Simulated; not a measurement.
Neutral oganesson, configuration [Rn] 5f14 6d10 7s2 7p6 (a chosen configuration; the ground configuration is not known).

All-electron calculation, Dirac Kohn-Sham, PBE, spin-unpolarised, spherical densities, point nucleus. Program: a radial shooting solver on a logarithmic mesh with Libxc functionals.

Energy parts (hartree):
part                        energy
total                  -55198.5181
kinetic                 88813.0625
electron-nucleus      -162344.8631
Hartree                 19126.5764
exchange-correlation     -793.2938

Orbitals (lengths in bohr, moments of r in powers of bohr; <r^-3> diverges for s and p1/2; r(max) is where P^2 peaks):
[
 {"orbital": "1s1/2", "occ.": "2", "eigenvalue (hartree)": "-8263.611", "<r^-3>": "-", "<r^2>": "0.0001120", "<1/r>": "229.7", "r(max)": "0.004349"},
 {"orbital": "2s1/2", "occ.": "2", "eigenvalue (hartree)": "-1728.955", "<r^-3>": "-", "<r^2>": "0.001580", "<1/r>": "62.84", "r(max)": "0.03057"},
 {"orbital": "2p1/2", "occ.": "2", "eigenvalue (hartree)": "-1674.087", "<r^-3>": "-", "<r^2>": "0.0009979", "<1/r>": "62.09", "r(max)": "0.01908"},
 {"orbital": "2p3/2", "occ.": "4", "eigenvalue (hartree)": "-1124.282", "<r^-3>": "91050", "<r^2>": "0.002156", "<1/r>": "30.62", "r(max)": "0.03247"},
 {"orbital": "3s1/2", "occ.": "2", "eigenvalue (hartree)": "-468.8067", "<r^-3>": "-", "<r^2>": "0.01069", "<1/r>": "21.23", "r(max)": "0.08947"},
 {"orbital": "3p1/2", "occ.": "2", "eigenvalue (hartree)": "-445.3429", "<r^-3>": "-", "<r^2>": "0.009312", "<1/r>": "20.94", "r(max)": "0.08116"},
 {"orbital": "3p3/2", "occ.": "4", "eigenvalue (hartree)": "-310.8743", "<r^-3>": "25430", "<r^2>": "0.01537", "<1/r>": "12.57", "r(max)": "0.1069"},
 {"orbital": "3d3/2", "occ.": "4", "eigenvalue (hartree)": "-280.2917", "<r^-3>": "4623", "<r^2>": "0.01117", "<1/r>": "12.47", "r(max)": "0.08038"},
 {"orbital": "3d5/2", "occ.": "6", "eigenvalue (hartree)": "-259.3851", "<r^-3>": "2920", "<r^2>": "0.01266", "<1/r>": "11.44", "r(max)": "0.08637"},
 {"orbital": "4s1/2", "occ.": "2", "eigenvalue (hartree)": "-137.9749", "<r^-3>": "-", "<r^2>": "0.04823", "<1/r>": "8.821", "r(max)": "0.1992"},
 {"orbital": "4p1/2", "occ.": "2", "eigenvalue (hartree)": "-126.9985", "<r^-3>": "-", "<r^2>": "0.04677", "<1/r>": "8.632", "r(max)": "0.1940"},
 {"orbital": "4p3/2", "occ.": "4", "eigenvalue (hartree)": "-87.98225", "<r^-3>": "7648", "<r^2>": "0.07071", "<1/r>": "5.819", "r(max)": "0.2406"},
 {"orbital": "4d3/2", "occ.": "4", "eigenvalue (hartree)": "-72.91478", "<r^-3>": "1375", "<r^2>": "0.06645", "<1/r>": "5.651", "r(max)": "0.2266"},
 {"orbital": "4d5/2", "occ.": "6", "eigenvalue (hartree)": "-67.12366", "<r^-3>": "833.4", "<r^2>": "0.07294", "<1/r>": "5.279", "r(max)": "0.2378"},
 {"orbital": "4f5/2", "occ.": "6", "eigenvalue (hartree)": "-47.44203", "<r^-3>": "230.6", "<r^2>": "0.06129", "<1/r>": "5.074", "r(max)": "0.1929"},
 {"orbital": "4f7/2", "occ.": "8", "eigenvalue (hartree)": "-45.70918", "<r^-3>": "206.3", "<r^2>": "0.06409", "<1/r>": "4.936", "r(max)": "0.1976"},
 {"orbital": "5s1/2", "occ.": "2", "eigenvalue (hartree)": "-38.16814", "<r^-3>": "-", "<r^2>": "0.1833", "<1/r>": "4.040", "r(max)": "0.3948"},
 {"orbital": "5p1/2", "occ.": "2", "eigenvalue (hartree)": "-33.27158", "<r^-3>": "-", "<r^2>": "0.1896", "<1/r>": "3.896", "r(max)": "0.3981"},
 {"orbital": "5p3/2", "occ.": "4", "eigenvalue (hartree)": "-21.66096", "<r^-3>": "2274", "<r^2>": "0.2807", "<1/r>": "2.816", "r(max)": "0.4834"},
 {"orbital": "5d3/2", "occ.": "4", "eigenvalue (hartree)": "-15.13321", "<r^-3>": "376.3", "<r^2>": "0.3090", "<1/r>": "2.621", "r(max)": "0.4952"},
 {"orbital": "5d5/2", "occ.": "6", "eigenvalue (hartree)": "-13.58856", "<r^-3>": "223.4", "<r^2>": "0.3386", "<1/r>": "2.467", "r(max)": "0.5175"},
 {"orbital": "5f5/2", "occ.": "6", "eigenvalue (hartree)": "-5.75337", "<r^-3>": "49.24", "<r^2>": "0.4242", "<1/r>": "2.137", "r(max)": "0.5420"},
 {"orbital": "5f7/2", "occ.": "8", "eigenvalue (hartree)": "-5.39442", "<r^-3>": "43.39", "<r^2>": "0.4441", "<1/r>": "2.081", "r(max)": "0.5534"},
 {"orbital": "6s1/2", "occ.": "2", "eigenvalue (hartree)": "-8.18281", "<r^-3>": "-", "<r^2>": "0.7105", "<1/r>": "1.838", "r(max)": "0.7641"},
 {"orbital": "6p1/2", "occ.": "2", "eigenvalue (hartree)": "-6.31368", "<r^-3>": "-", "<r^2>": "0.7937", "<1/r>": "1.714", "r(max)": "0.7966"},
 {"orbital": "6p3/2", "occ.": "4", "eigenvalue (hartree)": "-3.53783", "<r^-3>": "513.7", "<r^2>": "1.246", "<1/r>": "1.261", "r(max)": "0.9838"},
 {"orbital": "6d3/2", "occ.": "4", "eigenvalue (hartree)": "-1.43156", "<r^-3>": "63.91", "<r^2>": "1.807", "<1/r>": "1.036", "r(max)": "1.119"},
 {"orbital": "6d5/2", "occ.": "6", "eigenvalue (hartree)": "-1.17722", "<r^-3>": "36.10", "<r^2>": "2.052", "<1/r>": "0.9657", "r(max)": "1.181"},
 {"orbital": "7s1/2", "occ.": "2", "eigenvalue (hartree)": "-1.02112", "<r^-3>": "-", "<r^2>": "3.574", "<1/r>": "0.7447", "r(max)": "1.611"},
 {"orbital": "7p1/2", "occ.": "2", "eigenvalue (hartree)": "-0.54145", "<r^-3>": "-", "<r^2>": "4.912", "<1/r>": "0.6298", "r(max)": "1.806"},
 {"orbital": "7p3/2", "occ.": "4", "eigenvalue (hartree)": "-0.20079", "<r^-3>": "50.71", "<r^2>": "10.21", "<1/r>": "0.4234", "r(max)": "2.462"}
]

The highest occupied level is 7p3/2 at -5.464 eV. The density falls to 0.001 e/bohr^3 at r = 4.87 bohr.

The calculation behind this needed 0.32 s of wall time on one thread (processor not recorded).
